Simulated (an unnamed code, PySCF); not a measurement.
C4H9InO, singlet, at a GFN2-xTB geometry (such geometries of metal compounds can be far from the true shape) (all electrons, no relativity). Base run: CASSCF(4,4)/STO-3G (PySCF).

Here is a job for PySCF.
```python
from pyscf import gto, scf, mcscf
import numpy

mol = gto.M(
    atom='''
In    0.010147   -0.010616    0.153980
C     0.640593    0.637630   -1.923113
C     0.946427    2.122408   -1.908545
H    -0.162184    0.391714   -2.619315
H     1.522536    0.050147   -2.182849
H     1.682564    2.349843   -1.137277
H     0.046448    2.699969   -1.694109
H     1.342797    2.446188   -2.873268
C    -1.031381   -1.766387    1.099357
C    -1.458132   -2.816990    0.426197
H    -1.168344   -1.713644    2.177239
H    -1.953792   -3.653390    0.908329
H    -1.339101   -2.903975   -0.644019
O     0.569028    1.326177    1.492156
H     0.394606    1.183923    2.419611
''',
    basis='sto-3g',
    charge=0,
    spin=0,
    verbose=4,
)

mf = scf.RHF(mol)
mf.kernel()
mc = mcscf.CASSCF(mf, 4, 4)
mc.fix_spin_(ss=0.0)
mc.kernel()
occ = numpy.linalg.eigvalsh(mc.fcisolver.make_rdm1(mc.ci, mc.ncas, mc.nelecas))[::-1]
ss = mc.fcisolver.spin_square(mc.ci, mc.ncas, mc.nelecas)[0]
print('natural occupations', occ.round(4), ' <S^2>', round(ss, 4))
```

Programs used: unnamed code, PySCF; a row that names a program was run with it.

Each row names what was changed in the base input (with any setting that the change needs).

| change | ΔE vs base (mEh) | natural occupations | <S^2> of the state |
|---|---|---|---|
| base | 0.000 | 1.98 1.96 0.04 0.02 | 0.00 |
| code = unnamed | [?] | - | - |
| active space = 10 electrons, 8 orbitals | [?] | [?] | 0.00 |
| start = MP2 natural orbitals | -26.586 | 1.97 1.89 0.11 0.03 | 0.00 |
| active space = 6 electrons, 5 orbitals | -3.096 | 2.00 1.98 1.96 0.04 0.02 | 0.00 |
| active space = 4 electrons, 6 orbitals | 4.548 | 1.98 1.96 0.04 0.02 0.00 0.00 | 0.00 |
| correction = SC-NEVPT2 | -267.0 | 1.98 1.96 0.04 0.02 | 0.00 |
| active space = 6 electrons, 4 orbitals | -8.812 | 2.00 2.00 1.89 0.11 | 0.00 |
| orbitals = fixed (CASCI) | 28.490 | 2.00 1.99 0.01 0.00 | 0.00 |
| code = unnamed; correction = SC-NEVPT2, all electrons | [?] | - | - |
| state_average = 2 states | 35.161 | - | - |

Task: What belongs in the gaps?

Result: 
- code = unnamed, ΔE vs base (mEh): -32.513
- active space = 10 electrons, 8 orbitals, ΔE vs base (mEh): -41.223
- active space = 10 electrons, 8 orbitals, natural occupations: 2.00 2.00 1.98 1.97 1.89 0.11 0.04 0.02
- code = unnamed; correction = SC-NEVPT2, all electrons, ΔE vs base (mEh): -270.7

Active orbitals are taken around the Fermi level unless the row says otherwise; CASSCF can end in different local minima, and two programs can end on different orbitals. State-averaged rows give the lowest state.

The unnamed code warned in this series: other orbitals give a lower active-space energy.
